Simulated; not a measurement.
Values are calculated unless marked as measured or tabulated.
Es11+, configuration [Hg] 5f6 6p2. Level of theory: scalar-relativistic Kohn-Sham, r2SCAN, spin-polarised, spherical densities, finite nucleus; open shells are filled with parallel spins first (spin-orbit coupling, left out, can overturn this in heavy ions); meta-GGA in the generalised Kohn-Sham scheme; Fermi nuclear charge, rms radius 5.85 fm (estimated from 0.836 A^(1/3) + 0.57 fm) (a radial shooting solver on a logarithmic mesh with Libxc functionals). Some entries of the table are withheld. Estimate them.

orbital,occ.,eigenvalue (eV),r(max) (bohr),<r> (bohr)
1s up,1,-139326.2,0.007063,0.01220
1s down,1,-139326.0,0.007063,0.01220
2s up,1,-27004.98,0.04295,0.05114
2s down,1,-27004.93,0.04295,0.05114
2p up,3,-21841.96,0.03756,0.04873
2p down,3,-21841.81,0.03756,0.04873
3s up,1,-7133.451,0.1222,0.1321
3s down,1,-7131.751,0.1222,0.1321
3p up,3,-5720.140,0.1268,0.1381
3p down,3,-5718.316,0.1268,0.1381
3d up,5,-4626.206,0.1042,0.1263
3d down,5,-4624.775,0.1042,0.1262
4s up,1,-2040.036,0.2711,0.2838
4s down,1,-2039.129,0.2712,0.2840
4p up,3,-1578.123,0.2932,0.3087
4p down,3,-1577.508,0.2933,0.3088
4d up,5,-1159.275,0.2957,0.3193
4d down,5,-1158.489,0.2958,0.3193
4f up,7,-734.2244,0.2537,0.3097
4f down,7,-732.6904,0.2540,0.3096
5s up,1,-612.0784,0.5542,0.5784
5s down,1,-607.2121,0.5526,0.5763
5p up,3,-464.5772,0.6180,0.6513
5p down,3,-458.3722,0.6161,0.6487
5d up,5,-319.5687,(1),0.7412
5d down,5,-312.2852,(2),0.7374
6s up,1,-226.9957,1.109,1.153
6s down,1,-218.2337,1.107,1.155
6p up,2,-181.4325,1.272,(3)
5f up,6,-181.2278,0.8000,0.9189
6p down,0,-172.9980,1.277,(4)
5f down,0,-172.8964,0.7947,0.9144

Answer. 
(1) 5d up r(max) (bohr): 0.6857
(2) 5d down r(max) (bohr): 0.6832
(3) 6p up <r> (bohr): 1.322
(4) 6p down <r> (bohr): 1.332

The run behind this took 0.36 s of wall time on one thread (processor not recorded).
